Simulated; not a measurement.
Reactions of CH$_{6}$FGeN, SMILES `[NH2][GeH2][CH2]F`.

Gas-phase electronic energies from the program, PBE0-D4/def2-TZVP geometries. CCSD(T)/CBS adds triple-zeta CCSD(T) − MP2 to the extrapolated MP2 energy (def2 sets, frozen cores). This one scheme is used for every species. DFT in def2-TZVPP. For Ge outer-core shells are correlated without core-valence functions, which leaves a few kJ/mol of doubt a bond. Scalar relativity is left out up to krypton. Each species was taken in one conformer, which may not be the lowest.

```
                                                                                    reaction  CCSD/CBS(def2) (eV)  MP2/CBS(def2) (eV)  ωB97X-V (eV)  CCSD(T)/CBS(def2) (eV)
                         `[NH2][GeH2][CH2]F` + `O[SiH2]CCl` → `[NH2][GeH2][SiH2]O` + `FCCCl`                -0.11               -0.10         -0.15                   -0.13
                                    `[NH2][GeH2][CH2]F` + `C=C` → `C=[CH][GeH2][CH2]F` + NH₃                 0.12                0.09          0.14                    0.11
                                               `[NH2][GeH2][CH2]F` → `[CH]F` + `[NH2][GeH3]`                 3.86                4.18          3.92                    3.89
                                                `[NH2][GeH2][CH2]F` → `[CH3][GeH]([NH2])[F]`                -2.12               -2.24         -2.05                   -2.12
                                       `[NH2][GeH2][CH2]F` + NH₃ → `N[CH2][GeH2][NH2]` + H–F                -0.21               -0.30         -0.09                   -0.22
             `[NH2][GeH2][CH2]F` + `[SiH3][SiH]1C=N1` → `F[CH2][GeH3]` + `NC1=N[SiH]1[SiH3]`                 0.00               -0.04         -0.11                    0.00
                           `[NH2][GeH2][CH2]F` + `CC(=O)Cl` → `F[CH2][GeH2][Cl]` + `CC(N)=O`                -1.17               -1.11         -1.21                   -1.11
`[NH2][GeH2][CH2]F` + `O[SiH]1[CH2][AlH]1` → `[NH2][GeH]([OH])[CH2]F` + `[CH2]1[AlH][SiH2]1`                 0.41                0.42          0.37                    0.40
                      `[NH2][GeH2][CH2]F` + `N[SiH](N)F` → `[NH2][GeH2][NH][SiH](N)F` + `CF`                -0.59               -0.64         -0.58                   -0.61
                                `[NH2][GeH2][CH2]F` + `CCSCS` → `F[CH2][GeH2][SH]` + `CCSCN`                -0.33               -0.30         -0.37                   -0.32
```

Largest T1 diagnostic: 0.018, for `[CH]F`.

Wall-clock times of runs on species here (2 to 14 atoms): PBE0-D4/def2-TZVPP single point (27 runs), 0.15 to 5.5 s each on 2 to 4 threads, plus one NVIDIA H100 GPU for one of the runs; wB97X-V/def2-TZVPP single point (27 runs), 0.4 to 12 s each on 2 to 4 threads, plus one NVIDIA H100 GPU for one of the runs; CCSD(T)/def2-TZVPP single point (27 runs), 0.25 s to 5.8 min each on 2 to 4 threads, plus one NVIDIA H100 GPU for 2 of the runs; PBE0-D4/def2-TZVP vibrational analysis (18 runs), 1.2 s to 3.1 min each on 2 to 4 threads. They ran on various AMD EPYC, Arm Neoverse and Intel Xeon processors (where recorded). Some hosts and some GPUs were shared with other jobs. The program was a development build.
